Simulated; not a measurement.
Ru(C5H4Et)2 (C₁₄H₁₈Ru). Charge 0, multiplicity 1. Geometry r2SCAN-D4/def2-SVP, basis def2-TZVP.

```xyz
33

C     0.4786   -2.0365    0.5972
C     1.4484   -2.9793   -0.0503
C     1.5284   -4.3215    0.6829
C    -0.9351   -1.9548    0.3366
C    -1.5111   -0.9956    1.2361
C    -0.4582   -0.4804    2.0642
C     0.7645   -1.1233    1.6732
C    -0.4755    2.0379   -0.5940
C    -1.3774    3.0124    0.1028
C    -1.4417    4.3607   -0.6208
C    -0.8451    1.1491   -1.6647
C     0.3320    0.4616   -2.1150
C     1.4403    0.9242   -1.3292
C     0.9437    1.8959   -0.3963
Ru   -0.0270   -0.0123   -0.0194
H     1.1497   -3.1414   -1.1002
H     2.4457   -2.5078   -0.0821
H     0.5450   -4.8183    0.7044
H     1.8495   -4.1815    1.7277
H     2.2436   -5.0033    0.1954
H    -1.4729   -2.5288   -0.4195
H    -2.5630   -0.7125    1.2858
H    -0.5693    0.2630    2.8543
H     1.7480   -0.9539    2.1142
H    -2.3892    2.5784    0.1801
H    -1.0234    3.1571    1.1380
H    -1.8160    4.2381   -1.6500
H    -0.4426    4.8209   -0.6864
H    -2.1078    5.0657   -0.0980
H    -1.8531    1.0239   -2.0633
H     0.3776   -0.2771   -2.9159
H     2.4765    0.5990   -1.4281
H     1.5369    2.4401    0.3402
```

```
run  HOMO (eV)  LUMO (eV)
  A      -5.85       0.54
  B      -4.73      -0.37
  C      -8.22       2.42
  D      -4.53      -0.60
```

In the def2 sets Ru takes a core potential; there is no spin–orbit coupling. Single mean-field runs in def2-TZVP are fitted with def2-universal-jkfit. Another isomer (singlet) lies 0.30 eV lower at PBE0-D4/def2-TZVP; other spin states weren't run for this one.

Question: The runs used PBE, PBE0, r2SCAN, ωB97X-V. Estimate which is which.

Answer: A PBE0 (25 % exact exchange); B r2SCAN (0 % exact exchange); C ωB97X-V (range-separated); D PBE (0 % exact exchange). Exact exchange lowers occupied and raises empty levels; among semilocal functionals meta-GGAs tend to open the gap a little, and such runs are hard to tell apart. The gap grows from 3.93 eV (PBE) to 10.64 eV (ωB97X-V).

Time and hardware: 4 timed runs behind this (inputs of 33 atoms) took 4 to 8 s of wall time each, on one NVIDIA H100 GPU, with 2 threads of AMD EPYC 7R13. Of these: PBE0-D4/def2-TZVP single point, 4 s; r2SCAN-D4/def2-TZVP single point, 4.9 s; wB97X-V/def2-TZVP single point, 8 s. Launch command: `dft run in.yaml --threads 2 --pin off --events-out ev --progress --plain --max-ram 22528MiB --backend cuda --devices 0, --max-vram 18GiB`. Each time covers all that its run computed. The hosts and some GPUs were shared, and the program was a development build.
